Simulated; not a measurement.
The numbers below are computed, except where a source is named.
Problem. Valence configurations of Pa III (all share [Rn]). Code: a radial shooting solver on a logarithmic mesh with Libxc functionals. Model: Dirac Kohn-Sham, PBEsol, spin-unpolarised, spherical densities, point nucleus; open shells fill j = l - 1/2 first. Order these by energy: 5f3; 6d3; 5f1 6d2; 5f0.5 6d1.5 7s1; 5f1.5 6d1.5; 5f1 6d1 7p1; 5f2 7s1; 5f1.5 6d1 7s0.5; 5f2 6d1; 5f1 6d1 7s1.

Solution. From the lowest, in eV above it: 5f2 7s1 0.000; 5f3 0.026; 5f2 6d1 0.099; 5f1.5 6d1.5 0.768; 5f1.5 6d1 7s0.5 0.808; 5f1 6d2 1.910; 5f1 6d1 7s1 2.313; 5f0.5 6d1.5 7s1 4.240; 6d3 5.754; 5f1 6d1 7p1 6.382. NIST lists [Rn] 5f2 6d1 as the ground configuration; this level of theory puts 5f2 7s1 lower, by 0.099 eV. The energies are those of spherical spin-averaged densities, not of single terms.

Run times: 10 timed runs behind this took 0.2 to 0.24 s of wall time each (median 0.23 s), on one thread (processor not recorded).
